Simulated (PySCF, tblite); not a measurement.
Species: C5H9NSSi2.
Geometry (GFN2-xTB, Å), atoms numbered from 1 in this order:
```
atom  x, y, z in Å
S1     2.8562    1.2533    0.5625
Si2    2.5580   -0.8398    1.0280
Si3    0.8858   -1.7060   -0.3331
C4    -0.5386   -0.4636   -0.3216
C5    -0.5378    0.6587   -1.1479
C6    -1.5596    1.5878   -1.0506
C7    -2.5607    1.3639   -0.1175
N8    -2.5842    0.3049    0.6741
C9    -1.6046   -0.5727    0.5701
H10    1.5904    1.6236    0.6979
H11    2.2743   -0.8731    2.4645
H12    3.9029   -1.3590    0.8155
H13    0.3855   -2.9855    0.1770
H14    1.2953   -1.8890   -1.7312
H15    0.2597    0.8016   -1.8645
H16   -1.5786    2.4639   -1.6807
H17   -3.3814    2.0587    0.0057
H18   -1.6712   -1.4213    1.2399
```

Method: PBE0/pcSseg-1 in PySCF (dipole) on a GFN2-xTB geometry, gas phase.

Masses are those of the commonest isotopes; rigid-rotor values at the optimised geometry. The values belong to one conformer with, in the numbering `[SH:1][SiH2:2][SiH2:3][c:4]1[cH:5][cH:6][cH:7][n:8][cH:9]1`, H–S1–Si2–Si3 53°, S1–Si2–Si3–C4 -46°, Si2–Si3–C4–C5 82°.

Problem. What are A, B and C (MHz)?

Solution. Ia = 313.68, Ib = 827.38, Ic = 984.08 u·Å²; 505379 MHz·u·Å²/I gives A = 1611, B = 610.8, C = 513.6 MHz.

Problem. Classify the top.

Solution. An asymmetric top. Ray's parameter κ = (2B − A − C)/(A − C) = -0.823; −1 is the prolate and +1 the oblate limit.

Problem. What does the inertial defect say?

Solution. Not planar: Δ = Ic − Ia − Ib = -156.98 u·Å². For a rigid frame Δ = −2 Σ m c², so Σ m c² = 78.49 u·Å² lies off the ab plane: 15.99 from hydrogen and 62.50 from heavier atoms. The atom farthest from that plane is 2.09 Å away.

Problem. Give the other two planar moments, Paa and Pbb, and the rms extents of the mass along the axes.

Solution. Paa = Σ m a² = (Ib + Ic − Ia)/2 = 748.90 and Pbb = Σ m b² = (Ia + Ic − Ib)/2 = 235.19 u·Å². With the mass M = 171.00 u, the rms extents √(P/M) along a, b and c are 2.09, 1.17, 0.68 Å.

Problem. Where do the levels up to J = 3 lie, in cm⁻¹?

Solution. Above 0(0,0):
J = 1: 1(0,1) 0.0375, 1(1,1) 0.0709, 1(1,0) 0.0741
J = 2: 2(0,2) 0.1123, 2(1,2) 0.1426, 2(1,1) 0.1524, 2(2,1) 0.2525, 2(2,0) 0.2527
J = 3: 3(0,3) 0.2239, 3(1,3) 0.2501, 3(1,2) 0.2696, 3(2,2) 0.3650, 3(2,1) 0.3661, 3(3,1) 0.5401, 3(3,0) 0.5401

Problem. Which lines would a microwave search look for?

Solution. The dipole components are |μa| = 0.22 D, |μb| = 0.49 D, |μc| = 1.18 D. The squared components, which scale the intensities, stand as 0.04 : 0.17 : 1.00 (a : b : c). Some lines, for components of 0.1 D or more:

| type | branch | J(Ka,Kc) | MHz | lower level (cm⁻¹) |
| --- | --- | --- | --- | --- |
| c | Q | 2(1,2) ← 2(0,2) | 910 | 0.112 |
| c | Q | 1(1,1) ← 1(0,1) | 1000 | 0.038 |
| b | Q | 1(1,0) ← 1(0,1) | 1098 | 0.038 |
| a | R | 1(0,1) ← 0(0,0) | 1124 | 0.000 |
| b | R | 2(0,2) ← 1(1,1) | 1242 | 0.071 |
| b | R | 1(1,1) ← 0(0,0) | 2125 | 0.000 |
| a | R | 2(1,2) ← 1(1,1) | 2151 | 0.071 |
| c | R | 1(1,0) ← 0(0,0) | 2222 | 0.000 |
| a | R | 2(0,2) ← 1(0,1) | 2242 | 0.038 |
| a | R | 2(1,1) ← 1(1,0) | 2346 | 0.074 |
| c | Q | 2(2,1) ← 2(1,1) | 3001 | 0.152 |
| b | Q | 2(2,0) ← 2(1,1) | 3008 | 0.152 |
| b | R | 2(1,2) ← 1(0,1) | 3152 | 0.038 |
| b | Q | 2(2,1) ← 2(1,2) | 3293 | 0.143 |
| c | R | 2(1,1) ← 1(0,1) | 3444 | 0.038 |
| c | R | 2(2,0) ← 1(1,0) | 5354 | 0.074 |
| c | R | 2(2,1) ← 1(1,1) | 5444 | 0.071 |
| b | R | 2(2,0) ← 1(1,1) | 5451 | 0.071 |

Problem. Estimate the classical rotational partition function at 10 K, 100 K and 298.15 K.

Solution. Point group C1, symmetry number σ = 1; q = (√π/σ)·√((kT/h)³/(ABC)), k/h = 20836.6 MHz/K: 7500 at 10 K, 237000 at 100 K, 1220000 at 298.15 K.

Its lowest GFN2-xTB frequency is 15 cm⁻¹, too small to tell a flat minimum from a shallow saddle. These are rigid-rotor constants of the computed structure; measured ground-state constants (B0) also hold zero-point vibration. Quadrupole hyperfine structure (14N) is left out.

Wall times with 18 atoms in the input: PBE0/pcSseg-1 NMR shielding in PySCF, 82 s, on one thread of Arm Neoverse N1. The hosts were shared with other jobs, which can slow a run.
